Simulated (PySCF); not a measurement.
Identify the unknown among the candidates.

All candidates are C4H5Cl2F.

| technique | computed result |
| --- | --- |
| Triplet | lowest triplet excitation (Tamm–Dancoff): 6.18 eV [TDA PBE0/def2-SVPD] |
| 13C NMR | chemical shifts (computed TMS as zero) by class: 88.4 (1 C), 77.1 (1 C), 34.8 (1 C), 17.9 (1 C) ppm [GIAO PBE0/pcSseg-1] |
| Rotational structure | rotational constants A, B, C: 2.580, 1.118, 0.824 GHz [GFN2-xTB] |
| UV, strongest line | among the 6 lowest singlet transitions: S4 at 7.50 eV (165 nm, f = 0.038) [TDDFT PBE0/def2-SVPD] |
| NMR, other nuclei | isotropic shieldings of nuclei other than C and H, by class: 400 (1 F), 649 (1 Cl), 658 (1 Cl) ppm [GIAO PBE0/pcSseg-1] |
| 1H NMR | chemical shifts (computed TMS as zero) by class: 4.75 (1 H), 4.49 (1 H), 2.05 (1 H), 1.46 (1 H), 0.71 (1 H) ppm [GIAO PBE0/pcSseg-1] |
| UV, first state | lowest singlet excitation: 6.82 eV (182 nm, f = 0.005) [TDDFT PBE0/def2-SVPD] |
| Polarisability | 75.1 au [PBE0/def2-SVPD] |
| Dipole | 2.16 D [PBE0/def2-SVPD] |

Gas-phase values; electronic properties from PySCF, density fitting. Levels stand in brackets. Geometry: GFN2-xTB, one conformer, isolated molecule. NMR classes are plain means over equivalent atoms (diastereotopic ones count apart unless rotation or inversion swaps them), as if these changed places fast.

Question: Which candidate is it?
A. `F[C@@H]1C[C@H]1C(Cl)Cl`
B. `FC/C=C/C(Cl)Cl`
C. `FC/C=C\C(Cl)Cl`

Answer: A. It is `F[C@@H]1C[C@H]1C(Cl)Cl`. Numbering: `[F:1][C@@H:2]1[CH2:3][C@H:4]1[CH:5]([Cl:6])[Cl:7]`. Its formula, C4H5Cl2F, gives 1 degree of unsaturation: 1 ring and 0 π bonds in the structure found. 4 carbons fall into 4 classes; from least to most shielded: CHCl2 carbon [C5] (88.4 ppm), sp3 C–F carbon [C2] (77.1 ppm), three-membered-ring carbon [C4] (34.8 ppm), three-membered-ring carbon [C3] (17.9 ppm). Hydrogen classes from least to most shielded: 1 H on a CHCl2 carbon, C5 (4.75 ppm), 1 H on an sp3 C–F carbon, C2 (4.49 ppm), 1 H on a three-membered-ring carbon, C4 (2.05 ppm), 1 H on a three-membered-ring carbon, C3 (1.46 ppm), 1 H on a three-membered-ring carbon, C3 (0.71 ppm). The other shieldings belong to: 400 ppm, alkyl fluorine [F1]; 649 ppm, alkyl chlorine [Cl7]; 658 ppm, alkyl chlorine [Cl6]. S1 is mainly HOMO→LUMO (weight 0.84); the largest Löwdin shares of the orbital it empties are 0.31 on an alkyl chlorine, 0.17 on a three-membered-ring carbon, 0.16 on the sp3 C–F carbon and 0.12 on an alkyl chlorine, of the orbital it fills 0.34 on an alkyl chlorine, 0.30 on an alkyl chlorine and 0.25 on the CHCl2 carbon. The optimised geometry has point group C1 and is an asymmetric top. NMR values of atoms bound to several Cl lack the spin–orbit term that these neighbours bring.

The others, at the same levels:
- `FC/C=C\C(Cl)Cl` fails: its computed 13C shifts are 153.9 (1 C), 132.1 (1 C), 83.8 (1 C), 80.9 (1 C) ppm, 1H shifts are 6.85 (1 H), 6.30 (2 H), 6.27 (1 H), 6.19 (1 H) ppm and lowest singlet excitation is 5.95 eV (208 nm, f = 0.142) (against 6.82 eV).
- `FC/C=C/C(Cl)Cl` fails: its computed 13C shifts are 137.5 (1 C), 134.5 (1 C), 85.8 (1 C), 84.5 (1 C) ppm, 1H shifts are 6.41 (1 H), 6.14 (1 H), 5.62 (1 H), 5.34 (2 H) ppm and lowest singlet excitation is 6.48 eV (191 nm, f = 0.000) (against 6.82 eV).

Each candidate is one conformer, not necessarily the lowest. Dipoles, sizes and rotational constants follow the conformer. The torsions of the flexible species, by atom-mapped SMILES:
- `[F:1][C@@H:2]1[CH2:3][C@H:4]1[CH:5]([Cl:6])[Cl:7]`: C3–C4–C5–Cl6 -85°
- `[F:1][CH2:2]/[CH:3]=[CH:4]\[CH:5]([Cl:6])[Cl:7]`: F1–C2–C3–C4 174°, C3–C4–C5–Cl6 58°
- `[F:1][CH2:2]/[CH:3]=[CH:4]/[CH:5]([Cl:6])[Cl:7]`: F1–C2–C3–C4 0°, C3–C4–C5–Cl6 -120°

Wall times with 12 atoms in the input: PBE0/pcSseg-1 NMR shielding (3 runs), 14 to 33 s each; TDDFT PBE0/def2-SVPD (3 runs), 22 to 53 s each. They ran on one thread of Arm Neoverse N1 or Arm Neoverse V1 (where recorded). This isn't a like-for-like benchmark. Some hosts were shared with other jobs.
